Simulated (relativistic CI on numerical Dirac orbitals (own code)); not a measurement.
# Calculated levels, At³⁴⁺

These numbers are calculated, not measured: Dirac-Coulomb-Breit CI, KLI orbitals optimised for each configuration, QED by a radiative potential, unscaled Slater integrals (own radial code, finite nucleus).

Configuration list (outside the closed core [Ar] 3d10 4p6 4d10): 4s²4f⁵, 4s²4f⁴5s, 4s²4f⁴5p, 4s²4f³5s², 4s²4f³5s5p, 4s²4f³5p², 4s4f⁶, 4s²4f⁴6s. Levels of other configurations are missing.

The lowest level is 4s²4f⁵ ⁶H°5/2, with 39 % of that term; Hund's rules for 4s²4f⁵ give ⁶H° with J = 5/2, in agreement.

| No. | Configuration | Term | J | E (cm⁻¹) | % | jj configuration (%) |
| --- | --- | --- | --- | --- | --- | --- |
| 1 | 4s²4f⁵ | ⁶H° | 5/2 | 0.0 | 39 | 4f5/2^5 (79) |
| 2 | 4s²4f⁵ | ⁶H° | 7/2 | 38819.2 | 63 | 4f5/2^4 4f7/2 (83) |
| 3 | 4s²4f⁵ | ⁶H° | 5/2 | 52487.9 | 27 | 4f5/2^4 4f7/2 (72) |
| 4 | 4s²4f⁵ | ⁶F° | 3/2 | 56919.8 | 48 | 4f5/2^4 4f7/2 (88) |
| 5 | 4s²4f⁵ | ⁶F° | 1/2 | 63699.9 | 64 | 4f5/2^4 4f7/2 (72) |
| 6 | 4s²4f⁵ | ⁶H° | 9/2 | 64477.7 | 67 | 4f5/2^4 4f7/2 (49) |
| 7 | 4s²4f⁵ | ²L° | 15/2 | 78705.6 | 22 | 4f5/2^4 4f7/2 (91) |
| 8 | 4s²4f⁵ | ⁶H° | 11/2 | 79209.2 | 49 | 4f5/2^4 4f7/2 (54) |
| 9 | 4s²4f⁵ | ⁶F° | 7/2 | 82231.4 | 46 | 4f5/2^4 4f7/2 (48) |
| 10 | 4s²4f⁵ | ⁶H° | 13/2 | 86840.3 | 28 | 4f5/2^4 4f7/2 (63) |
| 11 | 4s²4f⁵ | ⁶F° | 9/2 | 101101.6 | 40 | 4f5/2^4 4f7/2 (51) |
| 12 | 4s²4f⁵ | ⁶F° | 5/2 | 110248.8 | 50 | 4f5/2^3 4f7/2^2 (75) |
| 13 | 4s²4f⁵ | ⁴G° | 11/2 | 116481.8 | 22 | 4f5/2^4 4f7/2 (44) |
| 14 | 4s²4f⁵ | ⁶H° | 15/2 | 117992.5 | 33 | 4f5/2^3 4f7/2^2 (84) |
| 15 | 4s²4f⁵ | ⁴I° | 9/2 | 119704.0 | 44 | 4f5/2^3 4f7/2^2 (71) |
| 16 | 4s²4f⁵ | ⁴F° | 3/2 | 121799.8 | 58 | 4f5/2^3 4f7/2^2 (85) |
| 17 | 4s²4f⁵ | ⁴P° | 5/2 | 123818.3 | 27 | 4f5/2^3 4f7/2^2 (57) |
| 18 | 4s²4f⁵ | ⁴L° | 13/2 | 124421.3 | 41 | 4f5/2^3 4f7/2^2 (60) |
| 19 | 4s²4f⁵ | ⁴K° | 11/2 | 125272.2 | 33 | 4f5/2^3 4f7/2^2 (61) |
| 20 | 4s²4f⁵ | ⁴M° | 17/2 | 135218.2 | 60 | 4f5/2^3 4f7/2^2 (97) |
| 21 | 4s²4f⁵ | ²P° | 1/2 | 135976.7 | 64 | 4f5/2^3 4f7/2^2 (70) |
| 22 | 4s²4f⁵ | ⁴G° | 7/2 | 138063.9 | 34 | 4f5/2^3 4f7/2^2 (73) |
| 23 | 4s²4f⁵ | ⁶P° | 3/2 | 141916.1 | 42 | 4f5/2^3 4f7/2^2 (54) |
| 24 | 4s²4f⁵ | ²G° | 7/2 | 148825.8 | 37 | 4f5/2^3 4f7/2^2 (53) |
| 25 | 4s²4f⁵ | ⁴L° | 15/2 | 152682.6 | 52 | 4f5/2^3 4f7/2^2 (87) |
| 26 | 4s²4f⁵ | ⁴G° | 9/2 | 153282.1 | 38 | 4f5/2^3 4f7/2^2 (87) |
| 27 | 4s²4f⁵ | ⁴M° | 19/2 | 153597.4 | 47 | 4f5/2^3 4f7/2^2 (83) |
| 28 | 4s²4f⁵ | ⁴I° | 9/2 | 156340.3 | 30 | 4f5/2^3 4f7/2^2 (41) |
| 29 | 4s²4f⁵ | ²N° | 21/2 | 158475.1 | 43 | 4f5/2^3 4f7/2^2 (90) |
| 30 | 4s²4f⁵ | ⁴H° | 11/2 | 159605.5 | 29 | 4f5/2^3 4f7/2^2 (72) |

Energies count from the lowest computed level; ° marks odd parity. Filled j subshells are mostly left out of the jj labels.

The mean weight of the leading LS term, summed over parents, in these 30 levels is 43 %, and that of the leading jj configuration (from the same eigenvectors) 70 %, so jj coupling describes them better and the LS labels are nominal.

At this charge energies of transitions that change n are usually good to better than 1 %, and those within a shell (Δn = 0) to a few per cent. Terms inside the open d or f shell come out 10 to 20 % too wide with unscaled integrals.

LS names give the leading component of a level, which can be under half, so a name can repeat, a term be missing and a line seem to break the LS rules.

Run time: the run behind this needed 1.7 s of wall time on one thread (processor not recorded).
